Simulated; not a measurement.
PBE exchange is replaced step by step with exact exchange (0 % is PBE, 25 % PBE0; no dispersion term), basis def2-SVP. System: fac-W(N2)3(CO)3 (WC3N6O3). Charge 0, multiplicity 1. Geometry: PBE-D4/def2-SVP, each spin state at its own.

The relaxed triplet has other bonds than the singlet, so its gap is one between isomers.

Geometry of the singlet:

Cartesian coordinates in Å:
```
W 0.027 0.007 -0.005
N -0.717 -1.942 0.401
N -1.110 -2.977 0.616
C 0.721 1.867 -0.389
O 1.131 2.932 -0.611
N -1.215 0.744 1.555
N -1.874 1.136 2.382
C 1.197 -0.703 -1.493
O 1.879 -1.104 -2.345
N -1.594 0.285 -1.351
N -2.453 0.433 -2.066
C 1.559 -0.263 1.286
O 2.448 -0.414 2.021
```

In the def2 sets W takes a core potential; there is no spin–orbit coupling. The name describes the singlet; other states may take another shape.

```
exact exchange (%)  HOMO (eV)  LUMO (eV)  gap (eV)  triplet − singlet (kJ/mol)
                 5      -6.15      -2.86      3.29                       246.6
                10      -6.30      -2.69      3.61                       244.9
                35      -7.07      -1.81      5.26                       236.6
                50      -7.56      -1.28      6.28                       231.8
```

(1) Fit a straight line to the column «triplet − singlet (kJ/mol)» against the share of exact exchange and predict its value at 15 %.

Results:

(1) With x = exact exchange (%) and y = triplet − singlet (kJ/mol): mean x = 25, mean y = 240; Σ(x − x̄)(y − ȳ) = -444.5, Σ(x − x̄)² = 1350; slope b = -0.3293, intercept a = ȳ − b·x̄ = 248.2. The residuals of the fitted rows reach 0.1. At x = 15 the line gives 248.2 + (-0.3293 × 15) = 243.3; the run gave 243.3, the same within rounding.

Timing: 10 timed runs behind this (inputs of 13 atoms) took 7 to 29 s of wall time each (median 12 s), on 2 threads of AMD EPYC 7R13. Launch command: `dft run in.yaml --threads 2 --pin off --events-out ev --progress --plain --max-ram 32768MiB --backend cpu`. The hosts were shared, so the times are rough. The program was a development build.
